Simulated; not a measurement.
The mean radii <r> (bohr) of the occupied orbitals of an atom or ion are listed with their occupations. Method: Dirac Kohn-Sham, PBE, spin-unpolarised, spherical densities, finite nucleus; Fermi nuclear charge, rms radius of each element as measured or else 0.836 A^(1/3) + 0.57 fm; computed with a radial shooting solver on a logarithmic mesh with Libxc functionals.

| orbital | occ. | <r> |
|---|---|---|
| 1s1/2 | 2 | 0.01388 |
| 2s1/2 | 2 | 0.05750 |
| 2p1/2 | 2 | 0.04661 |
| 2p3/2 | 4 | 0.05669 |
| 3s1/2 | 2 | 0.1496 |
| 3p1/2 | 2 | 0.1406 |
| 3p3/2 | 4 | 0.1588 |
| 3d3/2 | 4 | 0.1370 |
| 3d5/2 | 6 | 0.1424 |
| 4s1/2 | 2 | 0.3258 |
| 4p1/2 | 2 | 0.3242 |
| 4p3/2 | 4 | 0.3605 |
| 4d3/2 | 4 | 0.3579 |
| 4d5/2 | 6 | 0.3688 |
| 4f5/2 | 6 | 0.3597 |
| 4f7/2 | 8 | 0.3651 |
| 5s1/2 | 2 | 0.6832 |
| 5p1/2 | 2 | 0.7118 |
| 5p3/2 | 4 | 0.7911 |
| 5d3/2 | 4 | 0.8918 |
| 5d5/2 | 6 | 0.9203 |
| 6s1/2 | 2 | 1.512 |
| 6p1/2 | 2 | 1.691 |
| 6p3/2 | 4 | 1.920 |
| 7s1/2 | 2 | 3.770 |
| 5f5/2 | 2 | 1.540 |

Name the element and its charge. Open shells, if any, fill j = l - 1/2 first.

Answer. Z = 91, protactinium, charge +1: Pa+ in [Rn] 5f2 7s2. The 1s radius gives Z: for a bare nucleus <r> = (2 gamma + 1)/(2Z) with gamma = sqrt(1 - (Z/c)^2), 0.01371 bohr for Z = 91, and screening makes it slightly larger (0.01388 here). The occupations add up to 90, and the charge is Z minus that.

Run time: the run behind this took 0.21 s of wall time on one thread (processor not recorded).
